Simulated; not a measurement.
Initial-state core-level shifts of neutral lawrencium when its valence configuration changes from [Rn] 5f14 7s2 7p1. Method: scalar-relativistic Kohn-Sham, r2SCAN, spin-unpolarised, spherical densities, finite nucleus; meta-GGA in the generalised Kohn-Sham scheme; Fermi nuclear charge, rms radius 5.95 fm (estimated from 0.836 A^(1/3) + 0.57 fm); computed with a radial shooting solver on a logarithmic mesh with Libxc functionals. Shifts are changes of the shell-averaged eigenvalues in eV (positive: less bound); the change of the density at the nucleus, which sets a Mossbauer isomer shift, is in e/bohr^3, on a base of 1.781e+07.

| valence | 2s | 3s | 3p | 4d | density at nucleus |
|---|---|---|---|---|---|
| 5f14 6d1 7s1 7p1 | +0.800 | +0.789 | +0.788 | +0.792 | -446 |
| 5f13 6d1 7s2 7p1 | -6.708 | -7.074 | -7.077 | -7.017 | +372 |
| 5f12 7s2 7p3 | -20.235 | -20.971 | -20.973 | -20.802 | +1007 |
| 5f14 7s1.5 7p1.5 | -0.952 | -0.948 | -0.948 | -0.948 | -196 |
| 5f13 6d1 7s1 7p2 | -8.496 | -8.859 | -8.862 | -8.802 | -93 |
| 5f13.5 6d1 7s2 7p0.5 | -1.902 | -2.085 | -2.087 | -2.060 | +138 |
| 5f10 6d2 7s2 7p3 | -34.886 | -36.626 | -36.632 | -36.134 | +1817 |
| 5f13 7s1 7p3 | -11.604 | -11.940 | -11.942 | -11.881 | -20 |
| 5f14 7s1 7p2 | -1.861 | -1.853 | -1.853 | -1.853 | -399 |

Run times: 10 timed runs behind this took 0.17 to 0.21 s of wall time each (median 0.19 s), on one thread (processor not recorded).
